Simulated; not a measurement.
CH6FNSSi can be A, `NC(F)([SiH3])S`, or B, `N[SiH2]C(F)S`.

Isolated molecules relaxed with PBE0-D4/def2-TZVP; ΔE leaves out vibrations. CBS: MP2 limit from def2 TZ/QZ plus the TZ coupled-cluster correction, frozen cores. Functionals use def2-TZVPP. B3LYP here is the variant with VWN-RPA as its local correlation; programs differ in this. One conformer a species, not always the lowest.

A:

Z-matrix (Å, degrees):
```
C
F 1 1.417
Si 1 1.910 2 107.2
N 1 1.399 2 112.7 3 124.9
S 1 1.830 2 102.4 3 -116.2
H 3 1.490 1 108.8 2 74.1
H 3 1.480 1 108.7 2 -46.2
H 3 1.483 1 108.4 2 -166.9
H 4 1.012 1 113.0 2 -66.1
H 4 1.013 1 112.8 2 61.0
H 5 1.342 1 94.7 2 -172.6
```

B:

```xyz
11

N     0.768    1.420   -0.056
Si    0.782   -0.229    0.409
C    -0.748   -1.134   -0.266
F    -0.570   -1.400   -1.626
S    -2.241   -0.206    0.045
H     1.150    1.730   -0.933
H     0.754    2.154    0.631
H     0.728   -0.297    1.890
H     1.972   -0.944   -0.124
H    -0.892   -2.098    0.233
H    -1.704    1.005   -0.202
```

(1) Which is lower in electronic energy at CCSD(T)/CBS, and by how much? (Best estimate.)

(2) Give E(B) − E(A) in kcal/mol with MP2/def2-TZVPP, B3LYP-D4, LDA (SPW92), B2PLYP, CCSD(T)/def2-TZVPP, CCSD/def2-TZVPP, HF/def2-TZVPP. (Estimate.)

(3) Does the order hold for the free energy at 298.15 K (harmonic terms from PBE0-D4)? (Best estimate.)

Largest T1 diagnostic: 0.013.

Answers

(1) Computed: B, by 23.3 kcal/mol.

(2) The calculation gave: MP2/def2-TZVPP -23.4, B3LYP-D4 -22.6, LDA (SPW92) -20.2, B2PLYP -23.2, CCSD(T)/def2-TZVPP -22.4, CCSD/def2-TZVPP -22.9, HF/def2-TZVPP -24.0. None reverses the order clearly.

(3) The calculation gave: Yes: G(B) − G(A) = -22.9 kcal/mol, for one conformer each. Modes under 60 cm⁻¹, often nearly free rotors, make the harmonic entropy too high.

From BLYP to BHLYP (50 % exact exchange), in def2-TZVPP and without D4, E(B) − E(A) moves by −1.8 kcal/mol. Leaving LDA and LC-ωPBE aside and taking each functional with its dispersion term where it has one, the values, not all of them listed here, spread over 3.2 kcal/mol, from BHLYP-D4 to revPBE-D4. LDA lies +1.0 kcal/mol from PBE without D4.

Wall-clock times of runs on species here (11 atoms): revPBE-D4/def2-TZVPP single point (2 runs), 1.2 to 1.6 s each; BHLYP-D4/def2-TZVPP single point (2 runs), 1.9 to 2.1 s each; PBE-D4/def2-TZVPP single point (2 runs), 1.4 to 2.8 s each; B3LYP-D4/def2-TZVPP single point (2 runs), 2.8 to 5.5 s each; PBE0-D4/def2-TZVP relaxation (2 runs), 34 to 80 s each; CCSD(T)/def2-TZVPP single point (2 runs), 42 s to 3.2 min each. They ran on 4 threads of Arm Neoverse V1 or Intel Xeon 6975P-C (where recorded). Some hosts were shared with other jobs. The program was a development build.
